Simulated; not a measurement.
Results of a calculation; reference values are marked as such.
Problem. These are the eigenvalues of the occupied orbitals of an atom or ion with whole-number occupations (eV). Code: a radial shooting solver on a logarithmic mesh with Libxc functionals. Model: scalar-relativistic Kohn-Sham, PBE, spin-polarised, spherical densities, finite nucleus; Fermi nuclear charge, rms radius of each element as measured or else 0.836 A^(1/3) + 0.57 fm.

| orbital | eigenvalue |
|---|---|
| 1s down | -148163.3 |
| 1s up | -148163.2 |
| 2s up | -30307.24 |
| 2s down | -30306.93 |
| 2p up | -24635.24 |
| 2p down | -24634.92 |
| 3s up | -9272.738 |
| 3s down | -9264.530 |
| 3p up | -7726.382 |
| 3p down | -7717.295 |
| 3d up | -6582.175 |
| 3d down | -6575.064 |
| 4s up | -3757.583 |
| 4s down | -3745.649 |
| 4p up | -3232.130 |
| 4p down | -3221.339 |
| 4d up | -2786.588 |
| 4d down | -2775.865 |
| 4f up | -2364.986 |
| 4f down | -2352.124 |

Which element is it, and in what charge state? The configuration may be excited. Open shells, if any, are filled with parallel spins first.

Solution. Z = 101, mendelevium, charge +46: Md46+ in [Kr] 4d10 4f9. The list shows which subshells hold electrons but not how many an open one holds; the 1s level, -5444.9 hartree, gives Z - s = 104.4 by -(Z - s)^2/2, which with screening and relativity narrows Z to a few neighbours, and the depths of the outer levels then fix element, charge and occupations together.

Time and hardware: the run behind this needed 0.21 s (wall time) on one thread (processor not recorded).
